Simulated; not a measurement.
Results of a calculation; reference values are marked as such.
The radon ion Rn2+, 84 electrons, occupied as [Hg] 6p4. Level of theory: scalar-relativistic Kohn-Sham, PBEsol, spin-polarised, spherical densities, finite nucleus; open shells are filled with parallel spins first (spin-orbit coupling, left out, can overturn this in heavy ions); Fermi nuclear charge, rms radius 5.6915 fm (a radial shooting solver on a logarithmic mesh with Libxc functionals).

Normalised radial functions P(r) = r R(r), r in bohr:

r,6s up,6p down
0.0005839,0.0321,0.0006
0.0008041,0.0403,0.0010
0.001107,0.0501,0.0016
0.001513,0.0612,0.0027
0.002083,0.0739,0.0045
0.002869,0.0868,0.0076
0.003951,0.0982,0.0125
0.005441,0.1046,0.0205
0.007433,0.1014,0.0325
0.01024,0.0818,0.0505
0.0141,0.0397,0.0749
0.01941,-0.0260,0.1031
0.02673,-0.1029,0.1263
0.03682,-0.1561,0.1261
0.0503,-0.1351,0.0800
0.06927,-0.0075,-0.0241
0.09539,0.1680,-0.1445
0.1314,0.2141,-0.1728
0.1809,-0.0019,-0.0198
0.2471,-0.2824,0.2050
0.3403,-0.2182,0.2231
0.4687,0.2362,-0.0887
0.6455,0.4693,-0.3852
0.8889,0.0369,-0.2318
1.214,-0.6274,0.2877
1.672,-0.8879,0.7199
2.303,-0.6282,0.7342
3.172,-0.2469,0.4422
4.368,-0.0498,0.1574
5.967,-0.0047,0.0308
8.217,-0.0001,0.0025
11.32,0.0000,0.0001

6s up: eigenvalue -41.153 eV, 5 radial nodes at r = 0.0173, 0.0702, 0.181, 0.402, 0.904 bohr, <r> = 1.81 bohr, 90 % of the charge inside 2.58 bohr. 6p down: eigenvalue -24.153 eV, 4 radial nodes at r = 0.0650, 0.186, 0.436, 1.03 bohr, <r> = 2.25 bohr, 90 % of the charge inside 3.25 bohr.

Run time: the calculation behind this took 0.43 s (wall time) on one thread of Arm Neoverse N1. The host was shared with other jobs, which can slow a run.
